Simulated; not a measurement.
A set of 12 reactions (isomerisation), with CCSD(T)/CBS values in kJ/mol:

| reaction | ΔE |
| --- | --- |
| `C=C(O)[SiH2]O` → `C1OC[SiH2]O1` | 33.9 |
| `O[SiH](O)N[SiH](Cl)Cl` → `O[Si@@H](Cl)N[Si@@H](O)Cl` | -6.0 |
| `CCNCC` → `CCN(C)C` | 22.3 |
| `CBC(C)Cl` → `CC(C)BCl` | -98.3 |
| `C=C1C[SiH]1[SiH3]` → `C#CC([SiH3])[SiH3]` | -19.8 |
| `C#C[SiH](Cl)OC` → `C=C=C(Cl)O[SiH3]` | 236.0 |
| `OBB[SiH3]` → `BOB[SiH3]` | -116.7 |
| `[AlH2][CH]1C[SiH2]1` → `C[CH]1[AlH][SiH2]1` | 38.3 |
| `C1=NC[SiH2]1` → `C1=C[SiH2]N1` | -75.4 |
| `F[CH]([SiH3])[AlH][SiH3]` → `F[SiH]([SiH3])[CH2][AlH2]` | -271.1 |
| `C=C1CB1C` → `C#CB(C)C` | -99.7 |
| `CCN1BC1` → `CC1(C)BN1` | -22.8 |

Computed with an electronic-structure code on PBE0-D4/def2-TZVP structures; ΔE is electronic, products minus reactants. CBS: MP2 limit from def2 TZ/QZ plus the TZ coupled-cluster correction, frozen cores. DFT in def2-TZVPP. B3LYP here is the variant with VWN-RPA as its local correlation; programs differ in this. Each species was taken in one conformer, which may not be the lowest. Close contacts that the SMILES don't draw, and that count in the energies: Cl···B 2.30 Å in `CBC(C)Cl`.

(1) Give the mean, mean absolute and largest difference (level minus CCSD(T)/CBS, kJ/mol) for: PBE-D4, r2SCAN-D4, PBE0-D4, PBE, r2SCAN, PBE0, B3LYP, MP2/def2-TZVPP, SCS-MP2/def2-TZVPP, CCSD/def2-TZVPP, HF/def2-QZVPP, MP2/def2-QZVPP, MP2/CBS(def2), CCSD/CBS(def2). (Best estimate.)

The largest T1 diagnostic in the set is 0.014, for `OBB[SiH3]` (customary mark 0.02).

CCSD(T)/CBS is a level of theory with its own doubt, and the functionals carry their triple-zeta basis error, so these figures describe this set and don't rank the functionals.

Results:

(1) Computed: 
```
             level  mean  mean absolute  largest
            PBE-D4   4.5           16.3    -48.6
         r2SCAN-D4   1.8            9.2    -27.4
           PBE0-D4   2.7           12.5     32.1
               PBE   5.2           16.9    -49.0
            r2SCAN   1.9            9.3    -27.6
              PBE0   3.3           13.1     34.1
             B3LYP   2.3            7.9    -27.9
    MP2/def2-TZVPP  -2.4            5.4    -12.4
SCS-MP2/def2-TZVPP  -2.0            5.2    -17.5
   CCSD/def2-TZVPP  -0.5            2.6      6.4
     HF/def2-QZVPP  -2.4           10.8    -29.7
    MP2/def2-QZVPP  -2.3            6.2     14.9
     MP2/CBS(def2)  -2.1            6.7     17.2
    CCSD/CBS(def2)  -0.2            1.8      5.6
```

Wall-clock times of runs on species here (9 to 16 atoms): PBE-D4/def2-TZVPP single point (24 runs), 1.7 to 9.5 s each on 2 to 4 threads, plus one NVIDIA H100 GPU for 3 of the runs; r2SCAN-D4/def2-TZVPP single point (24 runs), 2.6 to 17 s each on 2 to 4 threads, plus one NVIDIA H100 GPU for 3 of the runs; PBE0-D4/def2-TZVP relaxation (24 runs), 12 s to 2.2 min each on 2 to 4 threads, plus one NVIDIA H100 GPU for 4 of the runs; PBE0-D4/def2-TZVP vibrational analysis (16 runs), 89 s to 4 min each on 2 to 4 threads, plus one NVIDIA H100 GPU for one of the runs. They ran on various AMD EPYC, Arm Neoverse and Intel Xeon processors (where recorded). Some hosts and some GPUs were shared with other jobs. The program was a development build.
